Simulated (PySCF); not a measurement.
`C=N[C@@]1(CC)C=CC1`, C$_{7}$H$_{11}$N

Geometry:
```json
{"atom": "C1", "x (Å)": "-1.051", "y (Å)": "-0.514", "z (Å)": "2.153"}
{"atom": "N2", "x (Å)": "-0.077", "y (Å)": "-0.395", "z (Å)": "1.378"}
{"atom": "C3", "x (Å)": "-0.239", "y (Å)": "-0.012", "z (Å)": "0.010"}
{"atom": "C4", "x (Å)": "0.629", "y (Å)": "-0.922", "z (Å)": "-0.864"}
{"atom": "C5", "x (Å)": "2.094", "y (Å)": "-0.894", "z (Å)": "-0.444"}
{"atom": "C6", "x (Å)": "-1.632", "y (Å)": "0.249", "z (Å)": "-0.544"}
{"atom": "C7", "x (Å)": "-1.408", "y (Å)": "1.543", "z (Å)": "-0.739"}
{"atom": "C8", "x (Å)": "-0.001", "y (Å)": "1.520", "z (Å)": "-0.213"}
{"atom": "H9", "x (Å)": "-2.099", "y (Å)": "-0.356", "z (Å)": "1.880"}
{"atom": "H10", "x (Å)": "-0.851", "y (Å)": "-0.792", "z (Å)": "3.179"}
{"atom": "H11", "x (Å)": "0.525", "y (Å)": "-0.604", "z (Å)": "-1.904"}
{"atom": "H12", "x (Å)": "0.245", "y (Å)": "-1.942", "z (Å)": "-0.782"}
{"atom": "H13", "x (Å)": "2.670", "y (Å)": "-1.596", "z (Å)": "-1.042"}
{"atom": "H14", "x (Å)": "2.180", "y (Å)": "-1.165", "z (Å)": "0.604"}
{"atom": "H15", "x (Å)": "2.513", "y (Å)": "0.100", "z (Å)": "-0.576"}
{"atom": "H16", "x (Å)": "-2.465", "y (Å)": "-0.406", "z (Å)": "-0.725"}
{"atom": "H17", "x (Å)": "-1.991", "y (Å)": "2.353", "z (Å)": "-1.141"}
{"atom": "H18", "x (Å)": "0.775", "y (Å)": "1.758", "z (Å)": "-0.938"}
{"atom": "H19", "x (Å)": "0.170", "y (Å)": "2.083", "z (Å)": "0.703"}
```

Method: GIAO PBE/pcSseg-1 magnetisability, rotational g tensor and spin-rotation constants, non-relativistic, gas phase in PySCF. Geometry: GFN2-xTB.

(1) What are the magnetisability and the molar susceptibility?

(2) Split it along the inertial axes a, b, c into diamagnetic and paramagnetic parts about the centre of mass, with the quadrupole moment.

(3) And the rotational g tensor?

## Answers

(1) Isotropic -1110 × 10⁻³⁰ J/T², or -66.8 × 10⁻⁶ cm³/mol; principal values -1222, -1088, -1019 × 10⁻³⁰ J/T², anisotropy 178 × 10⁻³⁰ J/T² (root of half the summed squared differences of the principal values). The susceptibility is in cgs units.

(2) 
| axis | χ (10⁻⁶ cm³/mol) | diamagnetic (10⁻⁶ cm³/mol) | paramagnetic (10⁻⁶ cm³/mol) | summed x² of all electrons (Å²) | quadrupole Θ (D Å) |
| --- | --- | --- | --- | --- | --- |
| a | -66.1 | -573.8 | 507.7 | 129.8 | -1.01 |
| b | -63.0 | -721.9 | 658.9 | 94.9 | +1.86 |
| c | -71.4 | -952.9 | 881.6 | 40.4 | -0.85 |

Anisotropies 2χaa − χbb − χcc = +2.2 and 2χbb − χaa − χcc = +11.4 × 10⁻⁶ cm³/mol. Θ is traceless in Buckingham's convention.

(3) 
| axis | rotational constant (GHz) | g | nuclear part | electronic part |
| --- | --- | --- | --- | --- |
| a | 2.6613 | -0.0255 | 0.6092 | -0.6348 |
| b | 2.0691 | -0.0245 | 0.6160 | -0.6405 |
| c | 1.4724 | -0.0106 | 0.5993 | -0.6098 |

Asymmetric top; isotopes 12C, 1H, 14N; no vibrational averaging.

Time and hardware: the PySCF run behind this (19 atoms in its input) needed 57 s of wall time on one thread of Arm Neoverse V1, with a peak memory of 0.66 GiB. The host was shared with other jobs, which can slow a run.
